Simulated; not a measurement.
Computed with an electronic-structure code on PBE0-D4/def2-TZVP structures; ΔE is electronic, products minus reactants. CBS: MP2 limit from def2 TZ/QZ plus the TZ coupled-cluster correction, frozen cores. Functionals use def2-TZVPP. B3LYP here is the variant with VWN-RPA as its local correlation; programs differ in this. For Ga outer-core shells are correlated without core-valence functions, which leaves a few kJ/mol of doubt a bond. Scalar relativity is left out up to krypton. One conformer a species, not always the lowest. Close contacts that the SMILES don't draw, and that count in the energies: Ga···S 2.62 Å in `S[CH2][GaH2]`.

`[SiH3]C[S][GaH2]` + `O[SiH2]CS` → `S[CH2][GaH2]` + `O[SiH2]SC[SiH3]`  (redistribution)

```csv
level,ΔE (kJ/mol),difference from CCSD(T)/CBS
PBE-D4,40.8,-1.5
r2SCAN-D4,41.6,-0.7
PBE0-D4,43.7,1.4
B3LYP-D4,49.1,6.8
ωB97X-V,46.2,3.9
ωB97M-V,44.7,2.4
B2PLYP,47.0,4.7
PBE,41.0,-1.3
PBE0,43.8,1.5
HF/def2-TZVPP,61.1,18.8
MP2/def2-TZVPP,41.6,-0.7
CCSD/def2-TZVPP,46.5,4.2
CCSD(T)/def2-TZVPP,43.9,1.6
HF/def2-QZVPP,61.2,18.9
MP2/def2-QZVPP,40.8,-1.5
HF/CBS(def2),61.2,18.9
CCSD(T)/CBS,42.3,0
```

Largest T1 diagnostic among the species: 0.013.

In def2-TZVPP, CCSD(T) changes the Hartree–Fock value by −17.2 kJ/mol (the triples alone add −2.7 kJ/mol) and MP2 changes it by −19.5 kJ/mol.

CCSD(T)/CBS has its own doubt, a few kJ/mol and more with outer-core shells, so smaller differences from it don't rank the levels.

Wall-clock times of runs on species here (8 to 13 atoms): PBE-D4/def2-TZVPP single point (4 runs), 2.7 to 4.2 s each on 2 to 4 threads; PBE0-D4/def2-TZVP vibrational analysis (2 runs), 93 s to 2.3 min each on 2 threads. They ran on various AMD EPYC and Arm Neoverse processors. The hosts were shared, so the times are rough. The program was a development build.
